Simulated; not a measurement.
Reactions of `N[SiH](F)S[SiH](N)Cl`.

Calculated with an electronic-structure code (gas phase, PBE0-D4/def2-TZVP geometries, no zero-point term in ΔE). CBS: MP2 limit from def2 TZ/QZ plus the TZ coupled-cluster correction, frozen cores. This one scheme is used for every species. DFT in def2-TZVPP. B3LYP here is the variant with VWN-RPA as its local correlation; programs differ in this. Elements past krypton have def2 core potentials. For Br, Sn outer-core shells are correlated without core-valence functions, which leaves a few kJ/mol of doubt a bond. Scalar relativity is left out up to krypton. One conformer a species, not always the lowest.

```json
{"reaction": "`N[Si@H](F)S[Si@@H](N)Cl` + `COCF` → `N[SiH](F)OCF` + `CS[SiH](N)Cl`", "CCSD(T)/CBS(def2) (kJ/mol)": "-71"}
{"reaction": "`N[Si@H](F)S[Si@@H](N)Cl` + `FC1=CB1` → `N[SiH2]S[SiH](N)F` + `FC1=C(Cl)B1`", "CCSD(T)/CBS(def2) (kJ/mol)": "166"}
{"reaction": "`N[Si@H](F)S[Si@@H](N)Cl` + `[OH][SnH3]` → `N[SiH](F)[O][SnH3]` + `N[SiH](S)Cl`", "CCSD(T)/CBS(def2) (kJ/mol)": "-75"}
{"reaction": "`N[Si@H](F)S[Si@@H](N)Cl` + `C[SiH2]BS` → `N[SiH2]S[SiH](N)Cl` + `FC[SiH2]BS`", "CCSD(T)/CBS(def2) (kJ/mol)": "?"}
{"reaction": "`N[Si@H](F)S[Si@@H](N)Cl` + `CO[SiH](N)F` → `N[Si@@H](F)O[Si@@H](N)F` + `CS[SiH](N)Cl`", "CCSD(T)/CBS(def2) (kJ/mol)": "-110"}
{"reaction": "`N[Si@H](F)S[Si@@H](N)Cl` + `CCl` → `N[SiH](F)Cl` + `CS[SiH](N)Cl`", "CCSD(T)/CBS(def2) (kJ/mol)": "-51"}
{"reaction": "`N[Si@H](F)S[Si@@H](N)Cl` + `C[Si](N)(Cl)Cl` → `N[SiH](Cl)[Si](N)(Cl)Cl` + `CS[SiH](N)F`", "CCSD(T)/CBS(def2) (kJ/mol)": "135"}
{"reaction": "`N[Si@H](F)S[Si@@H](N)Cl` + `N[SiH2]F` → `N[SiH](F)F` + `N[SiH2]S[SiH](N)Cl`", "CCSD(T)/CBS(def2) (kJ/mol)": "-11"}
{"reaction": "`N[Si@H](F)S[Si@@H](N)Cl` + dimethyl ether → `CO[SiH](N)F` + `CS[SiH](N)Cl`", "CCSD(T)/CBS(def2) (kJ/mol)": "?"}
{"reaction": "`N[Si@H](F)S[Si@@H](N)Cl` + `N[SiH](F)Br` → `N[SiH](Cl)Br` + `N[Si@@H](F)S[Si@@H](N)F`", "CCSD(T)/CBS(def2) (kJ/mol)": "?"}
```

Problem. Fill in the missing values. (Best estimate.)

Solution. The calculation gave: `N[Si@H](F)S[Si@@H](N)Cl` + `C[SiH2]BS` → `N[SiH2]S[SiH](N)Cl` + `FC[SiH2]BS`: +267.0 kJ/mol; `N[Si@H](F)S[Si@@H](N)Cl` + dimethyl ether → `CO[SiH](N)F` + `CS[SiH](N)Cl`: -75.0 kJ/mol; `N[Si@H](F)S[Si@@H](N)Cl` + `N[SiH](F)Br` → `N[SiH](Cl)Br` + `N[Si@@H](F)S[Si@@H](N)F`: -1.5 kJ/mol.

Largest T1 diagnostic: 0.014, for `C[SiH2]BS`.

Wall-clock times of runs on species here (5 to 13 atoms): PBE0-D4/def2-TZVPP single point (26 runs), 0.7 to 19 s each on 2 to 4 threads, plus one NVIDIA H100 GPU for 5 of the runs; CCSD(T)/def2-TZVPP single point (26 runs), 2.3 s to 5.3 min each on 2 to 4 threads, plus one NVIDIA H100 GPU for 9 of the runs; PBE0-D4/def2-TZVP relaxation (26 runs), 4.6 s to 2.6 min each on 2 to 4 threads, plus one NVIDIA H100 GPU for 7 of the runs; PBE0-D4/def2-TZVP vibrational analysis (17 runs), 16 s to 3.3 min each on 2 to 4 threads, plus one NVIDIA H100 GPU for one of the runs. They ran on various AMD EPYC and Arm Neoverse processors (where recorded). Some hosts and some GPUs were shared, and the program was a development build.
